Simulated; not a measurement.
All-electron atom: Lr2+ in [Rn] 5f14 7s1. Method: scalar-relativistic Kohn-Sham, LDA (Slater exchange, VWN5 correlation), spin-polarised, spherical densities, point nucleus; open shells are filled with parallel spins first (spin-orbit coupling, left out, can overturn this in heavy ions); computed with a radial shooting solver on a logarithmic mesh with Libxc functionals.

Normalised radial functions P(r) = r R(r), r in bohr:

r,6s down,5f up,5f down
0.00233,0.1465,0.0000,0.0000
0.003706,0.1585,0.0000,0.0000
0.005942,0.1406,0.0000,0.0000
0.009526,0.0674,0.0002,0.0002
0.01527,-0.0708,0.0013,0.0013
0.02429,-0.2099,0.0063,0.0063
0.03894,-0.1769,0.0282,0.0282
0.06243,0.1429,0.1051,0.1053
0.09928,0.3006,0.2942,0.2947
0.1592,-0.2336,0.5503,0.5512
0.2552,-0.2757,0.4619,0.4625
0.4091,0.6004,-0.3133,-0.3138
0.6507,-0.1337,-1.0386,-1.0401
1.043,-1.1236,-0.9288,-0.9297
1.672,-0.5917,-0.4420,-0.4408
2.66,-0.0862,-0.1275,-0.1240
4.264,-0.0023,-0.0172,-0.0161
6.836,0.0000,-0.0006,-0.0006

6s down: eigenvalue -87.986 eV, 5 radial nodes at r = 0.0123, 0.0522, 0.135, 0.295, 0.624 bohr, <r> = 1.17 bohr, 90 % of the charge inside 1.66 bohr. 5f up: eigenvalue -28.493 eV, 1 radial node at r = 0.350 bohr, <r> = 0.989 bohr, 90 % of the charge inside 1.57 bohr. 5f down: eigenvalue -28.434 eV, 1 radial node at r = 0.350 bohr, <r> = 0.986 bohr, 90 % of the charge inside 1.56 bohr.

The run behind this took 0.41 s of wall time on one thread (processor not recorded).
